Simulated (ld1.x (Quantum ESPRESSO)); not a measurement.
## Po (Z = 84): variants of one TM potential

Base potential:

* Element: polonium (Po)
* Generator: ld1.x (Quantum ESPRESSO) 7.5
* Type: norm-conserving Troullier–Martins (Kleinman–Bylander form)
* Functional: PBE
* Relativity: fully relativistic
* Frozen core: [Kr] 4d10 4f14
* Valence charge: 24
* Reference configuration: 5s2 5p6 5d10 6s1.5 6p4.5
* Partial waves: 5s (bound): rc 1.30 bohr; 5d (bound): rc 1.95 bohr; 5p (bound): rc 1.50 bohr
* Local potential: the p channel
* Core correction: none

Open shells are filled in proportion to 2j + 1 (rel_dist='average').

Occupied shells without a wave of their own: 6p, 6s. They enter only through the test configuration that unscreens the potential.

All-electron outer shells of the reference configuration (PBE, scalar-relativistic, ld1.x):

```tsv
shell	level (eV)	outermost node (bohr)	outermost maximum (bohr)
4d	-459.81	0.18	0.38
4f	-174.01	–	0.34
5s	-172.77	0.43	0.76
5p	-107.05	0.47	0.83
5d	-34.03	0.50	0.99
6s	-17.41	0.96	1.79
6p	-5.95	1.11	2.30
```

Cutoffs, loose and tight: the cutoffs (Ry, on a coarse ladder) from which the occupation-weighted sum of valence levels, in a spherical-Bessel basis at the reference potential, stays within 10 and 1 mRy of its value at 400 Ry. They do not see the model core or the augmentation charge, which bear on the density cutoff. Test errors are all-electron minus pseudo excitation energies from the reference, over the configurations 5s2 5p6 5d10 6s2 6p4; 5s2 5p6 5d10 6s2 6p3; 5s2 5p6 5d10 6s2 6p2; 5s2 5p6 5d9 6s2 6p5; 5s2 5p6 5d10 6s2 6p0; 5s2 5p6 5d10 6s1 6p4; 5s2 5p6 5d10 6s0 6p6. A dash means not determined; rows that change the core or the reference have their own tests.

Cutoffs are not given where the Bessel-basis levels miss the radial ones by over 6 mRy, ghosts where they miss by over 20 mRy; a channel whose overlap is not positive is not tested.

On the changes marked as counting shells twice: ld1.x takes every shell without a wave as core, so the model core holds the marked electrons as well and exchange and correlation see them twice. This cancels in the reference configuration, but the file is broken for other ones, and its errors say nothing about a proper core correction.

| change | outcome | bound ghosts | largest test error (meV) |
| --- | --- | --- | --- |
| base | generated, misses its reference levels by 18.76 eV | not determined | -11024 |
| core correction a·sin(br)/r model core inside 0.54 bohr (6p, 6s counted twice) | generated, misses its reference levels by 18.76 eV | not determined | -12978 |
| core correction a·sin(br)/r model core inside 0.62 bohr (6p, 6s counted twice) | generated, misses its reference levels by 18.76 eV | not determined | -12977 |
| core correction a·sin(br)/r model core inside 0.78 bohr (6p, 6s counted twice) | generated, misses its reference levels by 18.76 eV | not determined | -12975 |
| core correction a·sin(br)/r model core inside 0.88 bohr (6p, 6s counted twice) | generated, misses its reference levels by 18.76 eV | not determined | -12973 |
| core correction a·sin(br)/r model core inside 1.04 bohr (6p, 6s counted twice) | generated, misses its reference levels by 18.76 eV | not determined | -12969 |
| core correction a·sin(br)/r model core inside 1.16 bohr (6p, 6s counted twice) | generated, misses its reference levels by 18.76 eV | not determined | -12966 |
| core correction full core density, not smoothed (it rises at the typed radius of 1.32 bohr, so ld1.x skipped the fit) (6p, 6s counted twice) | generated, misses its reference levels by 18.76 eV | not determined | -12978 |
| core correction full core density, not smoothed (it rises at the typed radius of 1.40 bohr, so ld1.x skipped the fit) (6p, 6s counted twice) | generated, misses its reference levels by 18.76 eV | not determined | -12978 |
| core correction full core density, not smoothed (it rises at the typed radius of 1.60 bohr, so ld1.x skipped the fit) (6p, 6s counted twice) | generated, misses its reference levels by 18.76 eV | not determined | -12978 |

Cost: 10 timed runs behind this took 3.6 to 6 s of wall time each (median 3.8 s), on one thread (processor not recorded).
